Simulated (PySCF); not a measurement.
# Dipole moment and polarisability of `FC(F)[SiH2][CH2][GeH3]`

Species: C₂H₈F₂GeSi.
Structure used (PBE0-D3(BJ)/def2-SVP), in Å, numbered top down from 1:
```
atom  x, y, z in Å
F1     2.7923    1.5731   -0.0884
C2     1.6812    0.9341   -0.5378
F3     2.0671    0.0277   -1.4813
Si4    0.8201   -0.0063    0.9010
C5    -0.5372   -1.0897    0.1986
Ge6   -1.9529   -0.1553   -0.7852
H7     1.0453    1.6845   -1.0454
H8     1.8773   -0.8088    1.5835
H9     0.2759    1.0116    1.8499
H10   -0.0791   -1.8280   -0.4802
H11   -1.0106   -1.6531    1.0198
H12   -2.5953    0.9181    0.1143
H13   -3.0331   -1.1567   -1.2323
H14   -1.3582    0.5335   -2.0283
```

Level: CAM-B3LYP/def2-SVPD (PySCF), static field, nuclei fixed, core orbitals frozen in the response. The polarisability tensor in these axes (au):

```
x   93.59  3.15  6.85
y    3.15 78.19 -0.60
z    6.85 -0.60 81.42
```

Question: What are the eigenvalues, a third of the trace, and Δα (Δα² = ½Σ(αi − αj)² over the three pairs)?

Answer: Principal values 76.25, 79.92 and 97.04 au; mean 84.40 au = 12.51 Å³ = 13.92 × 10⁻⁴⁰ C²·m²/J; Δα = 19.22 au (23 % of the mean).

Question: What is the dipole moment, and where does it point?

Answer: (-2.22, -0.68, 0.69) D, 2.42 D in size, pointing from the negative to the positive side. Measured along this direction, the outermost atoms are F1 at the negative end and H13 at the positive end.

Question: Find the Langevin capture rate constant for O2+ (31.990 u) meeting this molecule (171.958 u), k = 2.342 × 10⁻⁹ cm³/s × √(α in Å³ / reduced mass in u).

Answer: The reduced mass is 26.97 u, so k = 1.59 × 10⁻⁹ cm³/s. The formula leaves out the permanent dipole, which adds to the capture rate.

Question: Along which axes do the principal values lie, and how far do the nuclei extend along each?

Answer: Largest value along (0.91, 0.14, 0.39), where the nuclei span 6.12 Å; middle along (-0.22, -0.65, 0.73), 4.12 Å; least along (-0.36, 0.75, 0.56), 3.30 Å. The response follows the extents in order.

Question: Refractivity n − 1 of an ideal gas of it at 500 K and 1 atm, from the electronic α?

Answer: N = p/kT = 1.4678 × 10¹⁹ cm⁻³, so n − 1 = 2π × N × 12.51 × 10⁻²⁴ cm³ = 1153 × 10⁻⁶ at long wavelengths.

Isolated species at its PBE0-D3(BJ)/def2-SVP geometry (one conformer only). The calculation is non-relativistic, for germanium too.

The TDDFT CAM-B3LYP/def2-SVPD run behind this (14 atoms in its input) needed 8.7 min of wall time on one thread of Arm Neoverse N1, with a peak memory of 1.2 GiB. The host was shared with other jobs, which can slow a run.
